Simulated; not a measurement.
Results of a calculation; reference values are marked as such.
All-electron atom: Np9+ in [Hg] 5f1 6p3.

Level of theory: Dirac Kohn-Sham, relativistic LDA (MacDonald-Vosko exchange, VWN5 correlation), spin-unpolarised, spherical densities, finite nucleus; open shells fill j = l - 1/2 first; Fermi nuclear charge, rms radius 5.7436 fm (a radial shooting solver on a logarithmic mesh with Libxc functionals).

Energy parts (hartree):
part                       energy
total                 -28757.0026
kinetic                35203.0897
electron-nucleus      -73884.9679
Hartree                10322.7224
exchange-correlation    -397.8467

Orbitals (lengths in bohr, moments of r in powers of bohr; r(90%) holds 90 % of the orbital's charge):
| orbital | occ. | eigenvalue (hartree) | r(90%) | <r^2> |
|---|---|---|---|---|
| 1s1/2 | 2 | -4333.719 | 0.0250 | 0.0002568 |
| 2s1/2 | 2 | -817.4042 | 0.0885 | 0.003772 |
| 2p1/2 | 2 | -789.8034 | 0.0765 | 0.002591 |
| 2p3/2 | 4 | -643.7550 | 0.0902 | 0.003751 |
| 3s1/2 | 2 | -210.8119 | 0.215 | 0.02437 |
| 3p1/2 | 2 | -198.0325 | 0.207 | 0.02183 |
| 3p3/2 | 4 | -164.2399 | 0.232 | 0.02792 |
| 3d3/2 | 4 | -143.7308 | 0.207 | 0.02089 |
| 3d5/2 | 6 | -136.8666 | 0.215 | 0.02251 |
| 4s1/2 | 2 | -57.55505 | 0.452 | 0.1126 |
| 4p1/2 | 2 | -51.73157 | 0.455 | 0.1120 |
| 4p3/2 | 4 | -42.84897 | 0.506 | 0.1393 |
| 4d3/2 | 4 | -33.48792 | 0.513 | 0.1380 |
| 4d5/2 | 6 | -31.84797 | 0.528 | 0.1466 |
| 4f5/2 | 6 | -19.48180 | 0.533 | 0.1388 |
| 4f7/2 | 8 | -19.04773 | 0.541 | 0.1430 |
| 5s1/2 | 2 | -16.46157 | 0.921 | 0.4761 |
| 5p1/2 | 2 | -14.15628 | 0.962 | 0.5137 |
| 5p3/2 | 4 | -11.97829 | 1.07 | 0.6351 |
| 5d3/2 | 4 | -8.54833 | 1.20 | 0.7795 |
| 5d5/2 | 6 | -8.21214 | 1.24 | 0.8267 |
| 5f5/2 | 1 | -4.44950 | 1.66 | 1.398 |
| 5f7/2 | 0 | -4.39606 | 1.68 | 1.435 |
| 6s1/2 | 2 | -5.93678 | 1.85 | 1.953 |
| 6p1/2 | 2 | -5.15160 | 1.99 | 2.243 |
| 6p3/2 | 1 | -4.63234 | 2.18 | 2.694 |
| 6d3/2 | 0 | -3.52476 | 2.55 | 3.654 |
| 6d5/2 | 0 | -3.44725 | 2.60 | 3.815 |
| 7s1/2 | 0 | -2.99989 | 3.27 | 6.252 |

The highest occupied level is 5f5/2 at -121.08 eV. The density falls to 0.001 e/bohr^3 at r = 2.80 bohr. The electron density at the nucleus is 6.635e+06 e/bohr^3. For comparison, the ionisation energy in NIST's Atomic Spectra Database is 136 eV (theoretical). In exact Kohn-Sham theory the highest level is minus the ionisation energy; the functional's error, spin-orbit coupling or QED terms that a run lacks, the filling of open shells and the uncertainty of a tabulated value can all part the two.

Beside tabulated values, note that spin-unpolarised runs miss the spin-polarisation part of the exchange energy of open shells.

Cost: the calculation behind this took 0.18 s (wall time) on one thread (processor not recorded).
